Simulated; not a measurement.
Md XII, configuration [Rn] 5f4. Calculated with a radial shooting solver on a logarithmic mesh with Libxc functionals: non-relativistic Kohn-Sham, TPSS, spin-polarised, spherical densities, point nucleus; open shells are filled with parallel spins first (spin-orbit coupling, left out, can overturn this in heavy ions); meta-GGA in the generalised Kohn-Sham scheme; relativity is left out, which matters for an element this heavy.

X-ray form factor f0, the Fourier transform of the density (f0(0) = 90):

sin(theta)/lambda (1/angstrom)  f0 (electrons)
0.05                                    89.429
0.1                                     87.773
0.15                                    85.195
0.2                                     81.926
0.25                                    78.229
0.3                                     74.351
0.4                                     66.802
0.5                                     60.171
0.6                                     54.572
0.8                                     45.609
1                                       38.683
1.25                                    32.189
1.5                                     27.162
2                                       19.426

The run behind this needed 0.28 s on one thread (processor not recorded).
